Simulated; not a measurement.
Consider the ligand exchange at a B–C bond: `CC[BH][SnH3]` + NH₃ → `N[BH][SnH3]` + `CC`.

Isolated molecules relaxed with PBE0-D4/def2-TZVP; ΔE leaves out vibrations. CBS: MP2 limit from def2 TZ/QZ plus the TZ coupled-cluster correction, frozen cores. This one scheme is used for every species. Elements past krypton have def2 core potentials. For Sn outer-core shells are correlated without core-valence functions, which leaves a few kJ/mol of doubt a bond. One conformer a species, not always the lowest.

```
         level  ΔE (kcal/mol)
 MP2/CBS(def2)          -35.3
CCSD/CBS(def2)          -34.8
```

(1) What does CCSD(T)/CBS give? (Best estimate.)

Largest T1 diagnostic among the species: 0.014.

Results:

(1) Computed: -35.0 kcal/mol. The listed levels differ from it by -0.3, 0.2 kcal/mol.

The D4 term adds +1.0 kcal/mol with B3LYP and +0.6 kcal/mol with PBE0; it sums over pairs of atoms, weighted by their polarisabilities, and B3LYP, whose exchange is more repulsive, gets the larger term.

B3LYP here is the variant with VWN-RPA as its local correlation; programs differ in this.

CCSD(T)/CBS has its own doubt, a few kJ/mol and more with outer-core shells, so smaller differences from it don't rank the levels.

Wall-clock times of runs on species here (4 to 13 atoms): PBE0-D4/def2-TZVP relaxation (4 runs), 2.4 to 47 s each on 2 to 4 threads; PBE0-D4/def2-TZVP vibrational analysis (3 runs), 7.5 s to 1.8 min each on 2 threads. They ran on AMD EPYC 7R13 or Arm Neoverse V2 (where recorded). Some hosts were shared with other jobs. The program was a development build.
